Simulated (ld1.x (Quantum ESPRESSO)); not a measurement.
## Logarithmic derivatives: zirconium, TM

ld1.x (Quantum ESPRESSO) 7.5 input, shortened:

```
&input
   title='Zr', zed=40., rel=1, dft='PW91', iswitch=3,
   config='[Kr] 4d2 5s2 5p0'
 /
 &inputp
   pseudotype=2, tm=.true., lloc=-1, rcloc=3.60,
   nlcc=.false.
 /
3
5S  1  0   2.00   0.00  2.75  2.75  0.0
5P  2  1   0.00   0.00  3.70  3.70  0.0
4D  3  2   2.00   0.00  2.55  2.55  0.0
 &test
   configts(1)='4d2 5s2 5p0'
 /
```

The phase is arctan(r·u′/u) with u = r·R(r), unwrapped; energies in Ry, scanned from -2 to 5 Ry. A pole is an energy at which the radial function vanishes at the test radius. The pseudo phase is shifted by a multiple of π to meet the all-electron one at the reference energy, and phase errors are pseudo minus all-electron; the curves can meet again beyond the range given. Levels narrower than the energy grid can be missing from the lists of poles.

Task: For each channel, where are the poles, and over which energies does the pseudopotential scatter like the atom?

Result:

```
channel  radius (bohr)  reference energy (Ry)  poles, all-electron     poles, pseudo  unbroken range about the reference energy with phases within 0.05 rad  phase error 1 Ry above the reference energy (rad)
      s           4.02                  -0.33           0.26, 3.73  0.24, 1.48, 4.25                                                              below 0.7                                             -0.044
      p           4.02                  -0.11           0.87, 4.50        0.76, 2.48                                                              below 0.9                                             -0.043
      d           4.02                  -0.27          -0.15, 2.12       -0.15, 2.39                                                              below 0.5                                             +0.218
```

Phases in the p channel:

```csv
E (Ry),all-electron,pseudo
-2.00,1.381,1.377
-1.52,1.344,1.341
-1.04,1.278,1.275
-0.56,1.106,1.102
-0.08,-0.060,-0.061
0.40,-1.370,-1.386
0.88,-1.573,-1.615
1.36,-1.682,-1.896
1.84,-1.826,-4.404
2.32,-2.411,-4.677
2.80,-4.252,-4.771
3.28,-4.547,-4.876
3.76,-4.640,-5.200
4.24,-4.691,-7.289
4.72,-4.729,-7.683
```

Cost: the calculation behind this needed 4.2 s of wall time on one thread (processor not recorded).
